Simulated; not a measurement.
Program: an electronic-structure code. Geometries: PBE0-D4/def2-TZVP. ΔE: electronic, gas phase. CCSD(T)/CBS is the MP2 limit (def2-TZVPP, def2-QZVPP) plus CCSD(T) − MP2 in def2-TZVPP, frozen cores. This one scheme is used for every species. Functionals use def2-TZVPP. B3LYP here is the variant with VWN-RPA as its local correlation; programs differ in this. One conformer a species, not always the lowest.

Reaction (formal exchange of groups at a C–B bond): `BCCBC` + BH₃ → `BCCB` + `BC`

```tsv
level	ΔE (kcal/mol)
B97M-V	-4.1
B2PLYP	-3.2
B3LYP	-2.3
LC-ωPBE	-6.4
```

What does CCSD(T)/CBS give? (An estimate is asked.)

Computed: -4.0 kcal/mol. The listed levels differ from it by -0.1, 0.8, 1.7, -2.4 kcal/mol.

Largest T1 diagnostic among the species: 0.011.

From BLYP to BHLYP (50 % exact exchange), in def2-TZVPP and without D4, ΔE moves by +2.7 kcal/mol. In def2-TZVPP, CCSD(T) changes the Hartree–Fock value by −11.0 kcal/mol (the triples alone add −1.9 kcal/mol) and MP2 changes it by −13.2 kcal/mol.

CCSD(T)/CBS has its own doubt, a few kJ/mol and more with outer-core shells, so smaller differences from it don't rank the levels.

Wall times of runs on species here (4 to 15 atoms): PBE0-D4/def2-TZVPP single point (4 runs), 0.45 to 3.6 s each; CCSD(T)/def2-TZVPP single point (4 runs), 0.85 s to 14 min each. They ran on 2 to 4 threads of Arm Neoverse V1 (where recorded). Some hosts were shared with other jobs. The program was a development build.
